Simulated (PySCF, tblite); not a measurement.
Isomers of C4H9NOSi2. Method: GFN2-xTB as coded in tblite; computed harmonic values from a numerical Hessian at the method's own geometry, unscaled. Errors from tens to a few hundred cm⁻¹ against measured bands are possible. Modes of hydrogen on silicon can be 10 to 20 % off. One conformer each.

Electronic energies: PBE0/pcSseg-1 single points on the GFN2-xTB geometries (PySCF, gas phase).

```json
{"SMILES": "C#C[Si@](N)(C=C)[SiH2]O", "electronic energy, lowest = 0 (kcal/mol)": "39.9"}
{"SMILES": "[SiH3][SiH2]Cc1ncco1", "electronic energy, lowest = 0 (kcal/mol)": "35.8"}
{"SMILES": "[SiH3]Nc1coc([SiH3])c1", "electronic energy, lowest = 0 (kcal/mol)": "38.1"}
{"SMILES": "N#C[C@H]1CO[SiH2]C[SiH2]1", "electronic energy, lowest = 0 (kcal/mol)": "7.8"}
{"SMILES": "N#C[Si@H]1CC[SiH2]OC1", "electronic energy, lowest = 0 (kcal/mol)": "8.4"}
{"SMILES": "N#C[C@H]1C[Si@@H](O[SiH3])C1", "electronic energy, lowest = 0 (kcal/mol)": "0.0"}
{"SMILES": "O=CN[Si@@H]1C=CC[SiH2]1", "electronic energy, lowest = 0 (kcal/mol)": "9.0"}
```

How do GFN2-xTB zero-point energies change the relative energies?

| SMILES | ZPE (kcal/mol) | of it from modes above 1550 cm⁻¹ | electronic (kcal/mol) | with ZPE, lowest = 0 (kcal/mol) | lowest mode (cm⁻¹) | rings |
| --- | --- | --- | --- | --- | --- | --- |
| N#C[C@H]1C[Si@@H](O[SiH3])C1 | 73.3 | 37.9 | 0.0 | 0.0 | 17i | 1 |
| N#C[C@H]1CO[SiH2]C[SiH2]1 | 74.0 | 37.5 | 7.8 | 8.5 | 68 | 1 |
| N#C[Si@H]1CC[SiH2]OC1 | 75.3 | 38.3 | 8.4 | 10.4 | 56 | 1 |
| O=CN[Si@@H]1C=CC[SiH2]1 | 74.6 | 40.4 | 9.0 | 10.3 | 49 | 1 |
| [SiH3][SiH2]Cc1ncco1 | 72.2 | 35.7 | 35.8 | 34.8 | 34 | 1 |
| [SiH3]Nc1coc([SiH3])c1 | 70.2 | 35.7 | 38.1 | 35.1 | 27 | 1 |
| C#C[Si@](N)(C=C)[SiH2]O | 72.8 | 44.8 | 39.9 | 39.4 | 17 | 0 |

The zero-point energies span 5.1 kcal/mol, from `[SiH3]Nc1coc([SiH3])c1` to `N#C[Si@H]1CC[SiH2]OC1`. Slightly imaginary modes are left out of the zero-point energy: `N#C[C@H]1C[Si@@H](O[SiH3])C1` 16.9i cm⁻¹. The lowest isomer stays, but the order above it changes.

And how do the electronic energies of GFN2-xTB itself compare?

`N#C[C@H]1C[Si@@H](O[SiH3])C1` 0.0; `N#C[C@H]1CO[SiH2]C[SiH2]1` 23.5; `N#C[Si@H]1CC[SiH2]OC1` 40.5; `O=CN[Si@@H]1C=CC[SiH2]1` 44.2; `[SiH3][SiH2]Cc1ncco1` 35.6; `[SiH3]Nc1coc([SiH3])c1` 16.5; `C#C[Si@](N)(C=C)[SiH2]O` 73.2 kcal/mol, lowest = 0. Against the energies above, taken from the same isomer `N#C[C@H]1C[Si@@H](O[SiH3])C1`, the largest difference is 35.2 kcal/mol.

What do entropy and thermal enthalpy add at 298.15 K and 1 bar (rigid rotor, harmonic oscillator, one conformer each)?

```csv
SMILES,point group,symmetry number,S (cal/(mol K)),H − H(0) (kcal/mol),ZPE + H − H(0) − TS (kcal/mol)
N#C[C@H]1CO[SiH2]C[SiH2]1,C1,1,96.2,6.78,52.1
N#C[Si@H]1CC[SiH2]OC1,C1,1,98.0,6.95,53.0
O=CN[Si@@H]1C=CC[SiH2]1,C1,1,99.9,7.08,51.9
[SiH3][SiH2]Cc1ncco1,C1,1,99.0,6.82,49.5
[SiH3]Nc1coc([SiH3])c1,C1,1,103.0,7.29,46.8
```

Not tabulated: `N#C[C@H]1C[Si@@H](O[SiH3])C1` (lowest mode only 17i cm⁻¹); `C#C[Si@](N)(C=C)[SiH2]O` (lowest mode only 17 cm⁻¹).

Wall-clock times with 17 atoms in the input: PBE0/pcSseg-1 NMR shielding in PySCF (7 runs), 18 s to 2.2 min each. They ran on one thread of various AMD EPYC, Arm Neoverse and Intel Xeon processors. The hosts were shared, so the times are rough.
